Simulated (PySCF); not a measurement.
Structure problem from calculated spectra and properties.

Formula: C4H12N2Si.

| Property | Result |
| --- | --- |
| 13C NMR | chemical shifts (computed TMS as zero) by class: 145.1 (1 C), 27.9 (1 C), 23.1 (1 C), 10.7 (1 C) ppm [GIAO PBE0/pcSseg-1] |
| UV, first state | lowest singlet excitation: 5.75 eV (216 nm, f = 0.044) [TDDFT wB97X-D/def2-SVPD] |
| 1H NMR | chemical shifts (computed TMS as zero) by class: 4.80 (3 H), 4.57 (1 H), 2.06 (2 H), 2.01 (3 H), 0.99 (3 H) ppm [GIAO PBE0/pcSseg-1] |
| NMR, other nuclei | isotropic shieldings of nuclei other than C and H, by class: -90 (1 N), 162 (1 N), 408 (1 Si) ppm [GIAO PBE0/pcSseg-1] |
| UV, strongest line | among the 8 lowest singlet transitions: S3 at 6.09 eV (204 nm, f = 0.359) [TDDFT wB97X-D/def2-SVPD] |
| Dipole | 2.18 D [wB97X-D/def2-SVPD] |
| Triplet | lowest triplet excitation (Tamm–Dancoff): 4.12 eV [TDA wB97X-D/def2-SVPD] |
| Rotational structure | rotational constants A, B, C: 3.664, 1.089, 0.899 GHz [GFN2-xTB] |
| Polarisability | 95.2 au [wB97X-D/def2-SVPD] |

Electronic properties: PySCF, gas phase, density fitting. Levels stand in brackets. The structure is a single GFN2-xTB conformer in the gas phase; no vibrational or solvent corrections. GFN2-xTB frequencies show an imaginary mode (25i cm⁻¹), so this geometry is no minimum at that level. NMR values are class means; diastereotopic atoms form classes of their own.

Question: Give a SMILES that accounts for the data.

Answer: Numbering: `[CH3:1][CH2:2]/[C:3]([CH3:4])=[N:5]\[NH:6][SiH3:7]`. Its formula, C4H12N2Si, gives 1 degree of unsaturation: 0 rings and 1 π bond in the structure found. 4 carbons fall into 4 classes; from least to most shielded: C=N carbon [C3] (145.1 ppm), methyl carbon [C4] (27.9 ppm), chain CH2 carbon [C2] (23.1 ppm), methyl carbon [C1] (10.7 ppm). Hydrogen classes from least to most shielded: 3 H on an SiH3 silicon, Si7 (4.80 ppm), 1 H on a silicon-bound nitrogen, N6 (4.57 ppm), 2 H on a chain CH2 carbon, C2 (2.06 ppm, a mean of values up to 0.5 ppm apart in this geometry), 3 H on a methyl carbon, C4 (2.01 ppm), 3 H on a methyl carbon, C1 (0.99 ppm). The other shieldings belong to: -90 ppm, C=N nitrogen [N5]; 162 ppm, silicon-bound nitrogen [N6]; 408 ppm, SiH3 silicon [Si7]. The optimised geometry has point group C1 and is an asymmetric top. Structure: `CC/C(C)=N\N[SiH3]`. Computed isomers that give other values at the same levels: `CC(C)/C=N\N[SiH3]` (13C chemical shifts (computed TMS as zero) by class: 146.1 (1 C), 24.3 (1 C), 21.9 (2 C) ppm); `CN1CCCN1[SiH3]` (13C chemical shifts (computed TMS as zero) by class: 57.6 (1 C), 45.0 (1 C), 43.0 (1 C), 28.4 (1 C) ppm); `C[Si](N)(N)C1CC1` (13C chemical shifts (computed TMS as zero) by class: 2.3 (2 C), 1.8 (1 C), 1.4 (1 C) ppm). The assignments are read from this structure; whether some other isomer fits the data as well wasn't checked.

Conformer computed: `[CH3:1][CH2:2]/[C:3]([CH3:4])=[N:5]\[NH:6][SiH3:7]`: C1–C2–C3–C4 97°, C3–N5–N6–Si7 -178°.

Wall-clock times with 19 atoms in the input: PBE0/pcSseg-1 NMR shielding (4 runs), 33 to 97 s each; TDDFT wB97X-D/def2-SVPD, 2.1 min. They ran on one thread of Arm Neoverse N1 or Arm Neoverse V1 (where recorded). The times give a sense of scale, and aren't a controlled comparison. Some hosts were shared with other jobs.
